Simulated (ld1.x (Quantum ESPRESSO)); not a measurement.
# Cr: excitation energies, all-electron against PAW

Cr, PAW, made with ld1.x (Quantum ESPRESSO) 7.5 (PBE, scalar-relativistic). Core [Ne], reference 3s2 3p6 3d5 4s1 4p0. Waves: 3s (bound): rcut 1.20, rcutus 1.50 bohr; 4s (bound): rcut 1.20, rcutus 1.50 bohr; 3p (bound): rcut 1.65, rcutus 1.90 bohr; 4p (bound, empty): rcut 1.65, rcutus 1.90 bohr; 3d (bound): rcut 1.35, rcutus 1.70 bohr; 3d channel at 0.15 Ry: rcut 1.35, rcutus 1.70 bohr. Local part: all-electron potential smoothed inside 1.40 bohr (lloc = -1). Core correction: a·sin(br)/r model core, default radius (core density twice the valence density). Augmentation charge: BESSEL, radius 1.00 bohr.

Energies are relative to the spin-unpolarised reference configuration 3s2 3p6 3d5 4s1 4p0; without spin polarisation the order of configurations can differ from experiment. Not all tests gave a result: 2 of 7 tests not solved or not reliable. Left out of the table: 3s2 3p6 3d3 4s0 4p0 (solver errors, printed error -1495 eV); 3s2 3p6 3d2 4s0 4p0 (solver errors, printed error -1193 eV). The frozen-core shift is the all-electron ΔE with the core orbitals held at their reference shape minus the fully relaxed ΔE.

Its overlap operator is not positive definite in a basis up to 400 Ry (lowest eigenvalue p -3.84), so the file is unfit for use: the generalised eigenproblem breaks down once the basis is large enough, and its test numbers describe a broken file.

```tsv
valence configuration	charge	ΔE all-electron (eV)	error AE − PS (meV)	frozen-core shift (meV)
3s2 3p6 3d5 4s0 4p0	+1	6.901	-0.5	+1.1
3s2 3p6 3d4 4s0 4p0	+2	22.953	+14	-0.5
3s2 3p6 3d4 4s2 4p0	0	-0.100	+9.0	-2.0
3s2 3p6 3d5 4s0.5 4p0	+0.5	2.707	-0.3	+0.5
3s2 3p5 3d5 4s1 4p0	+1	51.513	-28	+14
```

Levels in the configuration 3s2 3p6 3d4 4s0 4p0:

```json
{"level": "3s", "all-electron (eV)": "-95.147", "pseudo (eV)": "-95.039"}
{"level": "3p", "all-electron (eV)": "-66.460", "pseudo (eV)": "-66.458"}
{"level": "3d", "all-electron (eV)": "-22.856", "pseudo (eV)": "-22.826"}
```

A variational frozen-core shift is positive and of second order in the change. This column holds negative values, so the frozen-core run of ld1.x carries numerical noise or an error of first order here, and the column gives no more than the rough size of the effect.

The ghost test of this file was not conclusive.

Time and hardware: the run behind this took 4.8 s of wall time on one thread (processor not recorded).
